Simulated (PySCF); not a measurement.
Rows and methods have been separated. Pair them.

Species: C4H7NSi.
InChI=1S/C4H7NSi/c5-6-3-1-2-4-6/h1-4,6H,5H2

The closed-shell ground state was solved 4 times with PySCF (density fitting, gas phase), always with PBE0, in these basis sets: STO-3G, def2-SVP, pcSseg-0 and pcSseg-2. Isolated species at its PBE0-D3(BJ)/def2-SVP geometry (one conformer only).

```csv
row,total energy (Eh),HOMO (eV),LUMO (eV),dipole (D)
P,-500.2511,-6.51,-1.39,1.31
Q,-500.5955,-6.62,-1.60,1.17
R,-499.6802,-6.67,-1.46,1.37
S,-494.5418,-3.84,2.04,1.19
```

Q: Which basis belongs to which row?

A: P = def2-SVP, Q = pcSseg-2, R = pcSseg-0, S = STO-3G. From the lowest total energy up: pcSseg-2 (321 functions) 0 eV; def2-SVP (123 functions) +9.37 eV; pcSseg-0 (72 functions) +24.90 eV; STO-3G (41 functions) +164.73 eV.

The values belong to the conformer `[NH2:1][SiH:2]1[CH:3]=[CH:4][CH:5]=[CH:6]1`: H–N1–Si2–C3 166°, H–N1–Si2–C3 -53°.

Timing: 4 timed runs behind this (inputs of 13 atoms) took 3.2 to 47 s of wall time each, on one thread of Arm Neoverse V1. The hosts were shared, so the times are rough.
